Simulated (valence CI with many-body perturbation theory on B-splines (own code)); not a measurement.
No⁹⁵⁺: calculated level list

Computed by relativistic CI+MBPT: five valence electrons over a frozen Dirac-Fock core [He], a basis of 11 s, 11 p, 10 d, 8 f, 5 g, 2 h functions for each j, with the one-electron correlation potential Σ1, the two-electron term Σ2, the three-electron term Σ3, Breit, model QED; selected CI, second order for the rest, scaled by the run's own slope (own B-spline code, finite nucleus).

The last digits are not significant, and no measured levels were compared; by estimate large intervals hold to a few tenths of a per cent, small ones and those within an open d or f shell to about a per cent. Among the levels kept, up to 7100 cm⁻¹ of a level comes from second order outside the variational space, and about a tenth of that is noise between levels of different J, which matters for small intervals.

Levels 46 to 90 of 117, with energies above the lowest level, (2s^2 2p1/2^2 2p3/2) J=3/2. "Leading %" is the weight of the configuration and term that name the level; weights of strongly mixed levels are sums over their largest components and can fall short. In the jj column 3d3/2^4 stands for four electrons in 3d with j = 3/2. Lifetimes count E1, E2, E3, M1 and M2 decay at the calculated energies, and are blank where another channel may lead or the interval is too uncertain; long ones can be off by a factor of two.

```tsv
No.	Configuration	Term	J	E (eV)	Leading %	Leading jj	Lifetime
46	2s2 2p2 3p	4S°	3/2	25198	36	2s^2 2p1/2 2p3/2 3p3/2 (100 %)	17.0 fs
47	2s2 2p2 3p	2D°	5/2	25204	64	2s^2 2p1/2 2p3/2 3p3/2 (93 %)	7.45 fs
48	2s2 2p2 4f	2F°	5/2	25212	38	2s^2 2p1/2^2 4f5/2 (93 %)	865 as
49	2s2 2p2 3p	2P°	1/2	25246	88	2s^2 2p1/2 2p3/2 3p3/2 (100 %)	12.4 fs
50	2s2 2p2 4f	2F°	7/2	25296	38	2s^2 2p1/2^2 4f7/2 (100 %)	836 as
51	2s2 2p2 3d	4F	5/2	25300	49	2s^2 2p1/2 2p3/2 3d3/2 (100 %)	1.40 fs
52	2s2 2p2 3d	4F	3/2	25302	43	2s^2 2p1/2 2p3/2 3d3/2 (100 %)	428 as
53	2s2 2p2 3d	2G	7/2	25315	58	2s^2 2p1/2 2p3/2 3d3/2 (100 %)	3.37 fs
54	2s2 2p2 3d	4D	1/2	25316	76	2s^2 2p1/2 2p3/2 3d3/2 (100 %)	671 as
55	2s2 2p2 3d	2D	5/2	25336	38	2s^2 2p1/2 2p3/2 3d3/2 (99 %)	111 as
56	2s2 2p2 3d	2D	3/2	25340	48	2s^2 2p1/2 2p3/2 3d3/2 (100 %)	124 as
57	2s2 2p2 3d	2P	1/2	25357	40	2s^2 2p1/2 2p3/2 3d3/2 (100 %)	121 as
58	2s 2p3 3p	4D	7/2	25673	47	2s 2p1/2^2 2p3/2 3p3/2 (91 %)	18.0 fs
59	2s 2p3 3p	2P	3/2	25695	32	2s 2p1/2^2 2p3/2 3p3/2 (97 %)	1.10 fs
60	2s 2p3 3p	4P	5/2	25722	38	2s 2p1/2^2 2p3/2 3p3/2 (94 %)	837 as
61	2s2 2p2 3d	4D	7/2	25727	43	2s^2 2p1/2 2p3/2 3d5/2 (92 %)	7.71 fs
62	2s 2p3 3p	2P	1/2	25734	42	2s 2p1/2^2 2p3/2 3p3/2 (100 %)	713 as
63	2s2 2p2 3d	2G	9/2	25736	66	2s^2 2p1/2 2p3/2 3d5/2 (100 %)	433 fs
64	2s2 2p2 3d	2P	3/2	25747	44	2s^2 2p1/2 2p3/2 3d5/2 (96 %)	248 as
65	2s2 2p2 3d	2F	5/2	25748	43	2s^2 2p1/2 2p3/2 3d5/2 (100 %)	219 as
66	2s2 2p2 3d	2D	5/2	25768	42	2s^2 2p1/2 2p3/2 3d5/2 (91 %)	124 as
67	2s2 2p2 3d	2F	7/2	25773	72	2s^2 2p1/2 2p3/2 3d5/2 (100 %)	112 as
68	2s2 2p2 3d	2D	3/2	25792	58	2s^2 2p1/2 2p3/2 3d5/2 (99 %)	164 as
69	2s2 2p2 3d	2P	1/2	25794	52	2s^2 2p1/2 2p3/2 3d5/2 (96 %)	166 as
70	2s 2p3 3d	4D°	5/2	25830	29	2s 2p1/2^2 2p3/2 3d3/2 (100 %)	1.41 fs
71	2s 2p3 3p	2D	5/2	25834	34	2s 2p1/2^2 2p3/2 3p3/2 (97 %)	789 as
72	2s 2p3 3d	2F°	7/2	25840	29	2s 2p1/2^2 2p3/2 3d3/2 (100 %)	2.90 fs
73	2s 2p3 3d	4D°	3/2	25841	30	2s 2p1/2^2 2p3/2 3d3/2 (100 %)	732 as
74	2s 2p3 3d	4P°	1/2	25853	47	2s 2p1/2^2 2p3/2 3d3/2 (100 %)	1.49 fs
75	2s 2p3 3p	2P	3/2	25863	39	2s 2p1/2^2 2p3/2 3p3/2 (98 %)	983 as
76	2s 2p3 3p	4P	1/2	25872	34	2s 2p1/2^2 2p3/2 3p3/2 (96 %)	1.50 fs
77	2s 2p3 3d	2D°	3/2	25975	41	2s 2p1/2^2 2p3/2 3d3/2 (100 %)	741 as
78	2s 2p3 3d	2F°	5/2	25979	38	2s 2p1/2^2 2p3/2 3d3/2 (100 %)	1.17 fs
79	2s 2p3 3d	4D°	1/2	25995	44	2s 2p1/2^2 2p3/2 3d3/2 (100 %)	672 as
80	2s 2p3 3d	4F°	9/2	26245	52	2s 2p1/2^2 2p3/2 3d5/2 (100 %)	497 fs
81	2s 2p3 3d	2D°	5/2	26282	29	2s 2p1/2^2 2p3/2 3d5/2 (100 %)	198 as
82	2s 2p3 3d	4D°	7/2	26287	41	2s 2p1/2^2 2p3/2 3d5/2 (100 %)	132 as
83	2s 2p3 3d	2D°	3/2	26301	32	2s 2p1/2^2 2p3/2 3d5/2 (100 %)	203 as
84	2s 2p3 3d	2P°	1/2	26329	51	2s 2p1/2^2 2p3/2 3d5/2 (100 %)	163 as
85	2s 2p3 3d	2F°	7/2	26406	36	2s 2p1/2^2 2p3/2 3d5/2 (100 %)	483 as
86	2s 2p3 3d	2D°	5/2	26428	42	2s 2p1/2^2 2p3/2 3d5/2 (100 %)	119 as
87	2s 2p3 3d	2P°	3/2	26434	34	2s 2p1/2^2 2p3/2 3d5/2 (100 %)	171 as
88	2s2 2p2 5s	4P	1/2	27507	45	2s^2 2p1/2^2 5s (100 %)	1.92 fs
89	2s2 2p2 5p	2P°	1/2	27542	48	2s^2 2p1/2^2 5p1/2 (100 %)	2.57 fs
90	2s2 2p2 5p	2P°	3/2	27953	37	2s^2 2p1/2^2 5p3/2 (100 %)	6.71 fs
```

Cost: the run behind this took 2 min of wall time on one thread of Arm Neoverse V1. The host was shared with other jobs.
